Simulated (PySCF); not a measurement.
PySCF input for Cl2FH3Si2, SMILES F[Si]([SiH3])(Cl)Cl, PBE/def2-TZVP. Coordinates come from a r2SCAN-D4/def2-SVP optimisation. This is a generated structure with no PubChem entry under its InChIKey; it may be hypothetical.

```python
import numpy as np
from pyscf import gto, scf, dft, lo
from pyscf.data import radii
from pyscf.prop.polarizability import rks as pol

mol = gto.M(
    atom='''
    F    -0.30073496    1.87878494    0.00000000
    Si   -0.08251462    0.27493817   -0.00000000
    Si    2.18071476   -0.27101643    0.00000001
    Cl   -1.01765788   -0.46426579    1.67673695
    Cl   -1.01765787   -0.46426578   -1.67673696
    H     2.82229670    0.28990798   -1.22433175
    H     2.82229669    0.28990798    1.22433178
    H     2.28758706   -1.75874813    0.00000000
    ''',
    basis='def2-TZVP',
    charge=0,
    spin=0,
    symmetry=True,
    max_memory=1600,
    verbose=4,
)
mf = dft.RKS(mol, xc='pbe').density_fit(auxbasis='def2-universal-jkfit')
mf.grids.level = 3
mf.conv_tol = 1e-10
mf.max_cycle = 100
mf.kernel()
mf.analyze()

# [left out here: the lines that compute and print the populations, bond orders and multipoles]
```

It prints:

```
PySCF version 2.14.0

[INPUT] verbose = 4
[INPUT] num. atoms = 8
[INPUT] num. electrons = 74
[INPUT] charge = 0
[INPUT] spin (= nelec alpha-beta = 2S) = 0
[INPUT] symmetry True subgroup None
[INPUT] Mole.unit = angstrom
[INPUT] Symbol           X                Y                Z      unit          X                Y                Z       unit  Magmom
[INPUT]  1 F     -0.300734960000   1.878784940000   0.000000000000 AA   -0.568306710482   3.550388983557   0.000000000000 Bohr   0.0
[INPUT]  2 Si    -0.082514620000   0.274938170000   0.000000000000 AA   -0.155930033073   0.519557842489   0.000000000000 Bohr   0.0
[INPUT]  3 Si     2.180714760000  -0.271016430000   0.000000010000 AA    4.120953652197  -0.512146827957   0.000000018897 Bohr   0.0
[INPUT]  4 Cl    -1.017657880000  -0.464265790000   1.676736950000 AA   -1.923094681705  -0.877335192105   3.168573618439 Bohr   0.0
[INPUT]  5 Cl    -1.017657870000  -0.464265780000  -1.676736960000 AA   -1.923094662808  -0.877335173208  -3.168573637336 Bohr   0.0
[INPUT]  6 H      2.822296700000   0.289907980000  -1.224331750000 AA    5.333367805264   0.547846683526  -2.313651693109 Bohr   0.0
[INPUT]  7 H      2.822296690000   0.289907980000   1.224331780000 AA    5.333367786367   0.547846683526   2.313651749801 Bohr   0.0
[INPUT]  8 H      2.287587060000  -1.758748130000   0.000000000000 AA    4.322913029499  -3.323552287791   0.000000000000 Bohr   0.0

nuclear repulsion = 437.381770923459
point group symmetry = Cs
symmetry origin: [ 5.10736474e-10 -1.02147345e-09  2.40048222e-17]
symmetry axis x: [1.00000000e+00 7.82231825e-11 1.05118799e-08]
symmetry axis y: [ 7.82232281e-11 -1.00000000e+00 -4.34715399e-09]
symmetry axis z: [ 1.05118799e-08  4.34715409e-09 -1.00000000e+00]
num. orbitals of irrep A' = 119
num. orbitals of irrep A" = 78
number of shells = 75
number of NR pGTOs = 322
number of NR cGTOs = 197
basis = def2-TZVP
ecp = {}


[settings echo left out]
init E= -1600.73700019306
HOMO (A') = -0.302136430192229  LUMO (A') = -0.0691062572624461  gap/eV = 6.34107
cycle= 1 E= -1600.4494134397  delta_E= 0.288  |g|= 0.644  |ddm|= 2.39
HOMO (A") = -0.243994634237481  LUMO (A') = -0.0657347402124364  gap/eV = 4.85070
cycle= 2 E= -1600.16679258209  delta_E= 0.283  |g|= 1.47  |ddm|= 1.13
HOMO (A') = -0.269166844323007  LUMO (A') = -0.0499634129906232  gap/eV = 5.96483
cycle= 3 E= -1600.51606089658  delta_E= -0.349  |g|= 0.151  |ddm|= 0.777
HOMO (A') = -0.278570928097529  LUMO (A') = -0.0544627781055171  gap/eV = 6.09829
cycle= 4 E= -1600.520047289  delta_E= -0.00399  |g|= 0.0712  |ddm|= 0.167
HOMO (A') = -0.280683169129885  LUMO (A') = -0.0577566648416961  gap/eV = 6.06614
cycle= 5 E= -1600.52092240989  delta_E= -0.000875  |g|= 0.0229  |ddm|= 0.0627
HOMO (A') = -0.279065234363656  LUMO (A') = -0.0558488564941146  gap/eV = 6.07403
cycle= 6 E= -1600.5210680055  delta_E= -0.000146  |g|= 0.00619  |ddm|= 0.0207
HOMO (A') = -0.279258036031687  LUMO (A') = -0.0560645804918882  gap/eV = 6.07340
cycle= 7 E= -1600.52107576466  delta_E= -7.76e-06  |g|= 0.00143  |ddm|= 0.00497
HOMO (A') = -0.279242569861746  LUMO (A') = -0.0560477346297358  gap/eV = 6.07344
cycle= 8 E= -1600.5210763247  delta_E= -5.6e-07  |g|= 0.000348  |ddm|= 0.00149
HOMO (A') = -0.279233574707878  LUMO (A') = -0.0560455528157475  gap/eV = 6.07326
cycle= 9 E= -1600.52107634872  delta_E= -2.4e-08  |g|= 5.45e-05  |ddm|= 0.000251
HOMO (A') = -0.279239939733119  LUMO (A') = -0.0560499293175764  gap/eV = 6.07331
cycle= 10 E= -1600.52107634938  delta_E= -6.57e-10  |g|= 2.21e-05  |ddm|= 7.12e-05
HOMO (A') = -0.279239087209746  LUMO (A') = -0.0560490964576246  gap/eV = 6.07331
cycle= 11 E= -1600.52107634949  delta_E= -1.11e-10  |g|= 4.96e-06  |ddm|= 1.69e-05
HOMO (A') = -0.279238825842202  LUMO (A') = -0.0560489019411983  gap/eV = 6.07331
cycle= 12 E= -1600.52107634949  delta_E= -3.64e-12  |g|= 8.9e-07  |ddm|= 3.7e-06
HOMO (A') = -0.279238927628237  LUMO (A') = -0.0560489937666848  gap/eV = 6.07331
Extra cycle  E= -1600.52107634949  delta_E= 4.55e-13  |g|= 1.08e-06  |ddm|= 1.95e-06
converged SCF energy = -1600.52107634949
**** SCF Summaries ****
Total Energy =                       -1600.521076349492887
Nuclear Repulsion Energy =             437.381770923458873
One-electron Energy =                -3087.030940436145102
Two-electron Energy =                 1049.128093163193398
Two-electron Coulomb Energy =         1158.353134333293610
DFT Exchange-Correlation Energy =     -109.225041170100155
HOMO-LUMO gap [eV] =                     6.073307446084967
Wave-function symmetry = A'
occupancy for each irrep:     A'   A"
                              24   13
**** MO energy ****
MO #1 (A' #1), energy= -100.672871397217 occ= 2
MO #2 (A" #1), energy= -100.672868697959 occ= 2
MO #3 (A' #2), energy= -65.503639747934 occ= 2
MO #4 (A' #3), energy= -65.4195289792352 occ= 2
MO #5 (A' #4), energy= -24.268118220614 occ= 2
MO #6 (A' #5), energy= -9.18818419655685 occ= 2
MO #7 (A" #2), energy= -9.18817750138363 occ= 2
[...]
pop of  0 F 3px           0.00327
pop of  0 F 3py           0.00039
pop of  0 F 3pz           0.00228
pop of  0 F 4px           0.00014
pop of  0 F 4py           0.00112
pop of  0 F 4pz           0.00015
pop of  0 F 3dxy          0.00204
pop of  0 F 3dyz          0.00194
pop of  0 F 3dz^2         0.00119
pop of  0 F 3dxz          0.00007
pop of  0 F 3dx2-y2       0.00335
pop of  0 F 4dxy          0.00036
pop of  0 F 4dyz          0.00033
pop of  0 F 4dz^2         0.00023
pop of  0 F 4dxz          0.00002
pop of  0 F 4dx2-y2       0.00063
pop of  0 F 4f-3          0.00010
pop of  0 F 4f-2          0.00000
pop of  0 F 4f-1          0.00006
pop of  0 F 4f+0          0.00002
pop of  0 F 4f+1          0.00001
pop of  0 F 4f+2          0.00004
pop of  0 F 4f+3          0.00007
pop of  1 Si 1s           1.99998
pop of  1 Si 2s           1.99960
pop of  1 Si 3s           1.01296
pop of  1 Si 4s           0.00947
pop of  1 Si 5s           0.00042
pop of  1 Si 2px          1.99981
pop of  1 Si 2py          1.99980
pop of  1 Si 2pz          1.99980
pop of  1 Si 3px          0.79671
pop of  1 Si 3py          0.49242
pop of  1 Si 3pz          0.59332
pop of  1 Si 4px          0.01469
pop of  1 Si 4py          0.01308
pop of  1 Si 4pz          0.01531
pop of  1 Si 5px          0.00038
pop of  1 Si 5py          0.00232
pop of  1 Si 5pz          0.00070
pop of  1 Si 6px          0.00005
pop of  1 Si 6py          0.00019
pop of  1 Si 6pz          0.00005
pop of  1 Si 3dxy         0.01506
pop of  1 Si 3dyz         0.01802
pop of  1 Si 3dz^2        0.01505
pop of  1 Si 3dxz         0.00920
pop of  1 Si 3dx2-y2      0.01523
pop of  1 Si 4dxy         0.00275
pop of  1 Si 4dyz         0.00323
pop of  1 Si 4dz^2        0.00346
pop of  1 Si 4dxz         0.00319
pop of  1 Si 4dx2-y2      0.00405
pop of  1 Si 4f-3         0.00099
pop of  1 Si 4f-2         0.00019
pop of  1 Si 4f-1         0.00094
pop of  1 Si 4f+0         0.00134
pop of  1 Si 4f+1         0.00138
pop of  1 Si 4f+2         0.00127
pop of  1 Si 4f+3         0.00103
pop of  2 Si 1s           1.99998
pop of  2 Si 2s           1.99955
pop of  2 Si 3s           1.14140
pop of  2 Si 4s           0.00353
pop of  2 Si 5s           0.00028
pop of  2 Si 2px          1.99978
pop of  2 Si 2py          1.99978
pop of  2 Si 2pz          1.99978
pop of  2 Si 3px          0.88127
pop of  2 Si 3py          0.87847
pop of  2 Si 3pz          0.87841
pop of  2 Si 4px          0.00851
pop of  2 Si 4py          0.00943
pop of  2 Si 4pz          0.00947
pop of  2 Si 5px          0.00036
pop of  2 Si 5py          0.00031
pop of  2 Si 5pz          0.00036
pop of  2 Si 6px          0.00004
pop of  2 Si 6py          0.00006
pop of  2 Si 6pz          0.00007
pop of  2 Si 3dxy         0.00276
pop of  2 Si 3dyz         0.00455
pop of  2 Si 3dz^2        0.00734
pop of  2 Si 3dxz         0.00309
pop of  2 Si 3dx2-y2      0.00898
pop of  2 Si 4dxy         0.00091
pop of  2 Si 4dyz         0.00062
pop of  2 Si 4dz^2        0.00101
pop of  2 Si 4dxz         0.00218
pop of  2 Si 4dx2-y2      0.00144
pop of  2 Si 4f-3         0.00093
pop of  2 Si 4f-2         0.00012
pop of  2 Si 4f-1         0.00056
pop of  2 Si 4f+0         0.00011
pop of  2 Si 4f+1         0.00117
pop of  2 Si 4f+2         0.00025
pop of  2 Si 4f+3         0.00069
pop of  3 Cl 1s           1.99999
pop of  3 Cl 2s           1.99963
pop of  3 Cl 3s           1.86435
pop of  3 Cl 4s           0.00176
pop of  3 Cl 5s           0.00022
pop of  3 Cl 2px          1.99989
pop of  3 Cl 2py          1.99989
pop of  3 Cl 2pz          1.99988
pop of  3 Cl 3px          1.83858
pop of  3 Cl 3py          1.85780
pop of  3 Cl 3pz          1.65947
pop of  3 Cl 4px          0.00236
pop of  3 Cl 4py          0.00144
pop of  3 Cl 4pz          0.00220
pop of  3 Cl 5px          0.00025
pop of  3 Cl 5py          0.00023
pop of  3 Cl 5pz          0.00047
pop of  3 Cl 6px          0.00016
pop of  3 Cl 6py          0.00011
pop of  3 Cl 6pz          0.00012
pop of  3 Cl 3dxy         0.00201
pop of  3 Cl 3dyz         0.00515
pop of  3 Cl 3dz^2        0.00586
pop of  3 Cl 3dxz         0.00633
pop of  3 Cl 3dx2-y2      0.00165
pop of  3 Cl 4dxy         0.00019
pop of  3 Cl 4dyz         0.00038
pop of  3 Cl 4dz^2        0.00050
pop of  3 Cl 4dxz         0.00048
pop of  3 Cl 4dx2-y2      0.00022
pop of  3 Cl 4f-3         0.00006
pop of  3 Cl 4f-2         0.00037
pop of  3 Cl 4f-1         0.00038
pop of  3 Cl 4f+0         0.00031
pop of  3 Cl 4f+1         0.00051
pop of  3 Cl 4f+2         0.00024
pop of  3 Cl 4f+3         0.00006
pop of  4 Cl 1s           1.99999
pop of  4 Cl 2s           1.99963
pop of  4 Cl 3s           1.86435
pop of  4 Cl 4s           0.00176
pop of  4 Cl 5s           0.00022
pop of  4 Cl 2px          1.99989
pop of  4 Cl 2py          1.99989
pop of  4 Cl 2pz          1.99988
pop of  4 Cl 3px          1.83858
pop of  4 Cl 3py          1.85780
pop of  4 Cl 3pz          1.65947
pop of  4 Cl 4px          0.00236
pop of  4 Cl 4py          0.00144
pop of  4 Cl 4pz          0.00220
pop of  4 Cl 5px          0.00025
pop of  4 Cl 5py          0.00023
pop of  4 Cl 5pz          0.00047
pop of  4 Cl 6px          0.00016
pop of  4 Cl 6py          0.00011
pop of  4 Cl 6pz          0.00012
pop of  4 Cl 3dxy         0.00201
pop of  4 Cl 3dyz         0.00515
pop of  4 Cl 3dz^2        0.00586
pop of  4 Cl 3dxz         0.00633
pop of  4 Cl 3dx2-y2      0.00165
pop of  4 Cl 4dxy         0.00019
pop of  4 Cl 4dyz         0.00038
pop of  4 Cl 4dz^2        0.00050
pop of  4 Cl 4dxz         0.00048
pop of  4 Cl 4dx2-y2      0.00022
pop of  4 Cl 4f-3         0.00006
pop of  4 Cl 4f-2         0.00037
pop of  4 Cl 4f-1         0.00038
pop of  4 Cl 4f+0         0.00031
pop of  4 Cl 4f+1         0.00051
pop of  4 Cl 4f+2         0.00024
pop of  4 Cl 4f+3         0.00006
pop of  5 H 1s            1.03746
pop of  5 H 2s            0.00371
pop of  5 H 3s            0.00050
pop of  5 H 2px           0.00062
pop of  5 H 2py           0.00046
pop of  5 H 2pz           0.00217
pop of  6 H 1s            1.03746
pop of  6 H 2s            0.00371
pop of  6 H 3s            0.00050
pop of  6 H 2px           0.00062
pop of  6 H 2py           0.00046
pop of  6 H 2pz           0.00217
pop of  7 H 1s            1.03631
pop of  7 H 2s            0.00371
pop of  7 H 3s            0.00050
pop of  7 H 2px           0.00004
pop of  7 H 2py           0.00319
pop of  7 H 2pz           0.00001
 [note: PySCF takes these on meta-Lowdin orbitals]
 ** Mulliken atomic charges  **
charge of    0F =     -0.46450
charge of    1Si =      0.95258
charge of    2Si =      0.15248
charge of    3Cl =     -0.25349
charge of    4Cl =     -0.25349
charge of    5H =     -0.04490
charge of    6H =     -0.04490
charge of    7H =     -0.04377
Dipole moment(X, Y, Z, Debye):  1.57107, -0.68609,  0.00000
Mulliken charges [-0.2538  0.6033 -0.0079 -0.1795 -0.1795  0.0054  0.0054  0.0068] spin [0. 0. 0. 0. 0. 0. 0. 0.]
lowdin charges [ 0.0296 -0.6379  0.1138  0.2697  0.2697 -0.0159 -0.0159 -0.0133] spin [0. 0. 0. 0. 0. 0. 0. 0.]
meta_lowdin charges [-0.4645  0.9526  0.1525 -0.2535 -0.2535 -0.0449 -0.0449 -0.0438] spin [0. 0. 0. 0. 0. 0. 0. 0.]
IAO charges [-0.5025  1.0474  0.2333 -0.2803 -0.2803 -0.0728 -0.0728 -0.072 ] spin [0. 0. 0. 0. 0. 0. 0. 0.]
bond order F1-Si2: Mayer 1.157, Wiberg (Lowdin) 1.745
bond order Si2-Si3: Mayer 0.927, Wiberg (Lowdin) 1.118
bond order Si2-Cl4: Mayer 1.199, Wiberg (Lowdin) 1.866
bond order Si2-Cl5: Mayer 1.199, Wiberg (Lowdin) 1.866
bond order Si3-H6: Mayer 0.931, Wiberg (Lowdin) 0.951
bond order Si3-H7: Mayer 0.931, Wiberg (Lowdin) 0.951
bond order Si3-H8: Mayer 0.931, Wiberg (Lowdin) 0.950
dipole / D [ 1.5711 -0.6861  0.    ] traceless quadrupole (Buckingham) / D A [[ 3.2668  0.3053  0.    ]
 [ 0.3053 -2.9851  0.    ]
 [ 0.      0.     -0.2817]]
ESP charges [-0.127   0.1397  0.0792 -0.0519 -0.0519  0.011   0.011  -0.01  ]
Isotropic polarizability 78.6033624078
Polarizability anisotropy 21.7834060018
```

The run converged.
